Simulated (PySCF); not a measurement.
Molecule: C₄H₅, charge -1, multiplicity 1. 
Structure (B3LYP-D3(BJ)/def2-TZVP (unnamed code) minimum search):
SMILES: [CH2-]C1=CC1
```xyz
9

C      1.5674     0.1923    -0.2424
C      0.2554     0.0805     0.0900
C     -0.9120     0.4379     0.7225
C     -0.9717    -0.6559    -0.3329
H      2.0462    -0.5330    -0.8922
H      2.1970     0.9755     0.1731
H     -1.4221     1.3961     0.6929
H     -1.1654    -1.6904    -0.0245
H     -1.2909    -0.4766    -1.3724
```
Charge -1, spin multiplicity 1.

Dispersion corrections to the total energy (kcal/mol) from the dftd3 and dftd4 libraries through PySCF: D3(BJ) without and D4 with the three-body term, each with the damping fitted for the functional named.

| functional | D3(BJ) | D4 |
|---|---|---|
| BHLYP | -4.55 | -4.48 |
| PW6B95 | [?] | -3.60 |
| LC-wPBE | [?] | -4.51 |
| PBE0 | [?] | -3.40 |
| PBE | -3.49 | -4.09 |
| B2GP-PLYP | -1.97 | -1.68 |
| TPSSh | -3.93 | -5.03 |

**Question.** Complete the blanks.

**Answer.** 
- PW6B95, D3(BJ): -1.59
- LC-wPBE, D3(BJ): -3.13
- PBE0, D3(BJ): -2.94
